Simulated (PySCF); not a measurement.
**Removing the step error of a finite difference**

System: palladium atom (Pd), singlet (core potentials on Pd). Level: HF/def2-TZVP, polarisability run with PySCF. Sums are taken with unrounded values, so a last digit can differ.

Second differences of the energy in a field along z gave a polarisability along z of 14.230 bohr³ at step 0.005 and 14.501 bohr³ at step 0.02 (atomic units).

**Question.** Extrapolate to zero step.

**Answer.** The leading error of a symmetric difference goes as h², so A(h) = A0 + c h². Then c = (14.501 - (14.230))/(0.02² - 0.005²) = 721 (atomic units) and A0 = 14.230 - c × 0.005² = 14.212 bohr³. The analytic value from the same program and level is 14.214 bohr³: the smaller step missed it by 0.017, the extrapolation by -0.001.
